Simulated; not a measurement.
Coherent X-ray form factor from a spherical all-electron density. Calculated with a radial shooting solver on a logarithmic mesh with Libxc functionals: Dirac Kohn-Sham, PBE, spin-unpolarised, spherical densities, point nucleus.

| sin(theta)/lambda (1/angstrom) | f0 (electrons) |
|---|---|
| 0.05 | 70.785 |
| 0.1 | 70.147 |
| 0.15 | 69.111 |
| 0.2 | 67.714 |
| 0.25 | 66.004 |
| 0.3 | 64.037 |
| 0.4 | 59.575 |
| 0.5 | 54.792 |
| 0.6 | 50.067 |
| 0.8 | 41.669 |
| 1 | 35.017 |
| 1.25 | 28.644 |
| 1.5 | 23.764 |
| 2 | 17.423 |

The species is in the configuration that NIST lists as its ground one. Which atom or ion scatters so?

Answer. The protactinium ion Pa20+, [Xe] 4f14 5d3. Extrapolating in s^2 from the first two rows gives f0(0) = 71.0, near the electron count 71; among species with that count, the fall with angle is slower the higher Z, and the table is that of Z = 91; from so few rows the species is fixed only to a neighbour or two.

Run time: the run behind this needed 0.19 s of wall time on one thread (processor not recorded).
